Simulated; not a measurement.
Reactions of C2H6SeSi (`[SiH3]CC=[Se]`).

Calculated with an electronic-structure code (gas phase, PBE0-D4/def2-TZVP geometries, no zero-point term in ΔE). CCSD(T)/CBS is the MP2 limit (def2-TZVPP, def2-QZVPP) plus CCSD(T) − MP2 in def2-TZVPP, frozen cores. This one scheme is used for every species. Functionals use def2-TZVPP. B3LYP here is the variant with VWN-RPA as its local correlation; programs differ in this. def2 core potentials past Kr. For Br, Se, Te outer-core shells are correlated without core-valence functions, which leaves a few kJ/mol of doubt a bond. Scalar relativity is left out up to krypton. Each species was taken in one conformer, which may not be the lowest.

```tsv
reaction	CCSD(T)/CBS(def2) (eV)
`[SiH3]CC=[Se]` + HCl → `ClCC=[Se]` + SiH₄	0.74
`[SiH3]CC=[Se]` + `O=C[TeH]` → `O=C[Te][SiH3]` + `CC=[Se]`	-0.61
`[SiH3]CC=[Se]` + `[OH][Al]([OH])[Br]` → `[OH][Al]([Br])[O][SiH3]` + `CC=[Se]`	?
`[SiH3]CC=[Se]` + `BCS` → `BCSC[SiH3]` + `C=[Se]`	0.32
`[SiH3]CC=[Se]` + `OC(O)[SiH3]` → `OC([SiH3])O[SiH3]` + `CC=[Se]`	-0.84
`[SiH3]CC=[Se]` + HBr → `[Se]=CBr` + `C[SiH3]`	0.26
`[SiH3]CC=[Se]` + `[AlH2][S][SiH3]` → `[SiH3][AlH][S][SiH3]` + `CC=[Se]`	?
`[SiH3]CC=[Se]` + `CO[SiH](O)Cl` → `CO[SiH](Cl)O[SiH3]` + `CC=[Se]`	-1.05
`[SiH3]CC=[Se]` + `NC(N)O` → `NC(O)N[SiH3]` + `CC=[Se]`	-0.45
`[SiH3]CC=[Se]` + H₂ → `C[SiH3]` + `C=[Se]`	?
```

**Question.** Fill in the missing values. (Best estimate.)

**Answer.** Computed: `[SiH3]CC=[Se]` + `[OH][Al]([OH])[Br]` → `[OH][Al]([Br])[O][SiH3]` + `CC=[Se]`: -1.09 eV; `[SiH3]CC=[Se]` + `[AlH2][S][SiH3]` → `[SiH3][AlH][S][SiH3]` + `CC=[Se]`: -0.08 eV; `[SiH3]CC=[Se]` + H₂ → `C[SiH3]` + `C=[Se]`: -0.35 eV.

Largest T1 diagnostic: 0.016, for `O=C[TeH]`.

Wall-clock times of runs on species here (2 to 14 atoms): PBE0-D4/def2-TZVPP single point (24 runs), 0.05 to 11 s each on 2 to 4 threads, plus one NVIDIA H100 GPU for one of the runs; PBE0-D4/def2-TZVP vibrational analysis (18 runs), 0.15 s to 5 min each on 2 to 4 threads. They ran on various AMD EPYC, Arm Neoverse and Intel Xeon processors (where recorded). Some hosts and some GPUs were shared, so the times are rough. The program was a development build.
